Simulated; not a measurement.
Results of a calculation; reference values are marked as such.
Br, configuration [Ar] 3d9 4s2 4p5 5p1 (not the ground configuration). Level of theory: scalar-relativistic Kohn-Sham, PBEsol, spin-unpolarised, spherical densities, finite nucleus; Fermi nuclear charge, rms radius 4.1629 fm (a radial shooting solver on a logarithmic mesh with Libxc functionals).

Normalised radial functions P(r) = r R(r), r in bohr:

```
   r/bohr * 3d, o 4s, + 4p (the largest magnitude, 1.32, reaches the edge; | marks zero, & curves that meet)
 0.005762                             & o
 0.006708                             & o
 0.007872                             & o
 0.009165                             &  o
  0.01076                             &  o
  0.01252                             &  o
  0.01458                             *+ o
   0.0171                             *+ o
  0.01991                             *+ o
  0.02318                             *+ o
   0.0272                             *+ o
  0.03167                             * +o
  0.03687                             * &
  0.04327                             |*o+
  0.05037                             |& +
  0.05864                            o| * +
  0.06881                           o | * +
  0.08011                          o  |  * +
  0.09326                        o    |   *+
   0.1094                       o     |    +*
   0.1274                       o     |   +   *
   0.1483                       o     |  +       *
   0.1741                         o   | +          *
   0.2026                           o +                *
   0.2378                          +  |o                  *
   0.2768                        +    |   o                  *
   0.3223                      +      |      o                 *
   0.3782                     +       |        o                 *
   0.4403                     +       |        o                 *
   0.5125                       +     |      o                  *
   0.6015                          +  |  o                    *
   0.7002                           o +                    *
   0.8151                     o       |    +           *
   0.9566                o            |        +   *
    1.114            o                |        *   +
    1.296           o                 |     *         +
    1.521           o                 |   *            +
    1.771             o               | *             +
    2.062                o            |*            +
     2.42                    o        *          +
    2.817                       o     *        +
    3.279                          o  *     +
    3.848                           o *  +
     4.48                            o* +
    5.257                             &+
     6.12                             &
    7.125                             &
    8.361                             &
    9.734                             &
    11.33                             &
     13.3                             &
    15.48                             &
    18.02                             &
    21.15                             &
    24.62                             &
```

3d: eigenvalue -86.652 eV, 0 radial nodes, <r> = 0.572 bohr, 90 % of the charge inside 0.935 bohr. 4s: eigenvalue -29.034 eV, 3 radial nodes at r = 0.0548, 0.224, 0.663 bohr, <r> = 1.57 bohr, 90 % of the charge inside 2.32 bohr. 4p: eigenvalue -15.245 eV, 2 radial nodes at r = 0.200, 0.690 bohr, <r> = 1.86 bohr, 90 % of the charge inside 2.82 bohr.

Time and hardware: the calculation behind this needed 0.14 s (wall time) on one thread (processor not recorded).
